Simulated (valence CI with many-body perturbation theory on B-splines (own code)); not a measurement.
# Valence orbitals of Md30+

Computed by configuration interaction combined with many-body perturbation theory (CI+MBPT): three valence electrons over a frozen Dirac-Fock core [Xe] 4f14, a basis of 7 s, 7 p, 8 d, 6 f, 4 g, 1 h functions for each j, with the one-electron correlation potential Σ1 (screened to all orders), the two-electron term Σ2, the three-electron term Σ3, Breit, model QED; selected single and double excitations, second order for the rest, scaled by the run's own slope (own B-spline code, finite nucleus).

No measured spectrum was set against this ion. As an estimate, large intervals hold to a few tenths of a per cent, small ones and those within an open d or f shell to about a per cent. The list stops below the first excitations out of the core.

These are the spectroscopic orbitals of the CI (the correlating ones are not listed), shaped by the core and the other valence electrons. h is the expectation value of the core's Dirac-Fock operator, without the valence repulsion; Σ1 is computed up to l = 3 at one energy for each symmetry, that of its lowest orbital but kept below the first core excitation, so for empty shells it is not the orbital's own correlation shift; Breit and QED include the response of the core.

```csv
Orbital,h (hartree),Σ1 (cm⁻¹),Breit (cm⁻¹),QED (cm⁻¹),⟨r⟩ (bohr)
6s1/2,-28.28,-15712,4812,3911,0.9126
7s1/2,-18.602,-6207,2545,2072,1.383
8s1/2,-13.206,-3261,1488,1232,1.949
6p1/2,-26.744,-15059,7300,510,0.9402
7p1/2,-17.763,-6296,3957,280,1.422
8p1/2,-12.695,-3377,2318,170,2.001
6p3/2,-24.767,-10868,3254,647,1.020
7p3/2,-16.693,-4933,1829,366,1.516
8p3/2,-12.046,-2748,1309,225,2.112
5d3/2,-36.527,-20421,5878,-746,0.6256
6d3/2,-22.362,-9802,2670,-251,1.069
7d3/2,-15.34,-4900,1500,-135,1.595
5d5/2,-35.728,-18825,3397,-348,0.6419
6d5/2,-21.989,-9679,1638,-86.8,1.089
7d5/2,-15.132,-4872,958,-44.6,1.618
5f5/2,-29.547,-35298,1028,-643,0.6839
6f5/2,-19.113,-10474,632,-261,1.168
5f7/2,-29.351,-30724,-81.1,-490,0.6905
6f7/2,-19.01,-9996,97.4,-192,1.176
5g7/2,-23.631,,-531,-313,0.7358
5g9/2,-23.612,,-928,-280,0.7375
```

Among the shells of the start configuration 5d3, Σ1 is largest in size for 5d3/2, where it is 0.25 % of h.

Lowest root of each symmetry, sizes in configuration state functions:

```csv
J,Parity,Roots,Reference,Variational,Second order,Change by selected CI (cm⁻¹),Change by second order (cm⁻¹)
1/2,even,3,66,2765,7165,-1783,-1
3/2,even,7,113,5057,12717,-1972,-1
5/2,even,7,132,6012,16176,-1306,-1
7/2,even,4,120,5407,15845,-1675,-1
9/2,even,4,97,4951,15337,-1694,-1
11/2,even,1,60,2491,9461,-1718,-2
1/2,odd,5,73,4067,4790,-1404,-1
3/2,odd,8,134,7007,7212,-1708,-1
5/2,odd,10,164,8601,9441,-2479,-1
7/2,odd,10,165,8831,12362,-1040,-1
9/2,odd,9,141,7856,13578,-1187,-1
11/2,odd,6,105,6028,13554,-1278,-1
13/2,odd,4,66,4235,8954,-1611,-1
15/2,odd,2,37,2028,4642,-1663,-1
```

The calculation behind this took 62 s (wall time) on one thread of Intel Xeon at 2.3 GHz. The host was shared with other jobs.
